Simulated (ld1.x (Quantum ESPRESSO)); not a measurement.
PBE PAW dataset for gold (Au), scalar-relativistic all-electron reference.

Input for ld1.x (Quantum ESPRESSO) 7.5:

```
&input
   title='Au', zed=79., rel=1, dft='PBE', iswitch=3,
   config='[Xe] 4f14 5d10 6s1 6p0',
   nld=4, rlderiv=2.30, eminld=-10.0, emaxld=5.0, deld=0.04
 /
 &inputp
   pseudotype=3, lpaw=.true., tm=.true., lloc=-1, rcloc=1.25,
   nlcc=.true., new_core_ps=.true.,
   which_augfun='PSQ', rmatch_augfun_nc=.true.,
   file_pseudopw='Au.UPF', file_wfcaegen='ae.wfc', file_wfcncgen='nc.wfc', file_beta='beta', file_chi='chi', file_wfcusgen='us.wfc'
 /
8
5S  1  0   2.00   0.00  1.20  1.30  0.0
6S  2  0   1.00   0.00  1.20  1.30  0.0
5P  2  1   6.00   0.00  1.55  2.10  0.0
6P  3  1   0.00   0.00  1.55  2.10  0.0
5D  3  2  10.00   0.00  1.30  1.35  0.0
5D  3  2   0.00   0.70  1.30  1.35  0.0
4F  4  3  14.00   0.00  0.40  0.45  0.0
4F  4  3   0.00  -5.10  0.40  0.45  0.0
 &test
   configts(1)='4f14 5s2 5p6 5d10 6s1 6p0'
 /
```

Command:

```bash
ld1.x < Au.in > Au.out
```

Output (shortened: banner, matrices, multipoles, cross overlaps and the repeated all-electron block are left out):

```
[... start of the log left out ...]
     s(4D/4D) =  1.000000  <r> =   0.4584  <r2> =    0.2428  r(max) =   0.4088
     s(4F/4F) =  1.000000  <r> =   0.4987  <r2> =    0.3015  r(max) =   0.3746
     s(5D/5D) =  1.000000  <r> =   1.6193  <r2> =    3.1846  r(max) =   1.2129
     s(6S/6S) =  1.000000  <r> =   2.8675  <r2> =    9.5123  r(max) =   2.3234
     s(6P/6P) =  1.000000  <r> =   5.0740  <r2> =   31.4105  r(max) =   3.6439

     ------------------------ End of All-electron run ------------------------

     --------------------- Generating PAW atomic setup --------------------

      Generating local potential from pseudized AE potential:
      Matching radius rcloc =   1.2500

      Local pseudo, rcloc= 1.259 Estimated cut-off energy=    16.06 Ry

      Computing core charge for nlcc:

       r > 0.27 : true rho core
      Core charge pseudized with two Bessel functions
      Integrated core pseudo-charge :  34.11
      Wfc-us  5S rcutus= 1.291  Estimated cut-off energy=    32.05 Ry
      Wfc-us  6S rcutus= 1.291  Estimated cut-off energy=    60.45 Ry
      Wfc-us  5P rcutus= 2.076  Estimated cut-off energy=    20.66 Ry
      Wfc-us  6P rcutus= 2.076  Estimated cut-off energy=    38.47 Ry
      Wfc-us  5D rcutus= 1.357  Estimated cut-off energy=    61.04 Ry
      Wfc-us  5D rcutus= 1.357  Estimated cut-off energy=    63.69 Ry
      Wfc-us  4F rcutus= 0.452  Estimated cut-off energy=   755.47 Ry
      Wfc-us  4F rcutus= 0.452  Estimated cut-off energy=   757.78 Ry
      l=   3 integral=    0.000003789 r(ikk)     1.340512693

 %%%%%%%%%%%%%%%%%%%%%%%%%%%%%%%%%%%%%%%%%%%%%%%%%%%%%%%%%%%%%%%%%%%%%%%%%%%%%%
     Error in routine compute_chi (1):
     chi too large beyond r_c
 %%%%%%%%%%%%%%%%%%%%%%%%%%%%%%%%%%%%%%%%%%%%%%%%%%%%%%%%%%%%%%%%%%%%%%%%%%%%%%

     stopping ...
```

The run stopped because the function χ = (ε − T − V_loc)φ does not vanish beyond the cutoff radius.

The run took about 0.21 s on one core of a shared server CPU.
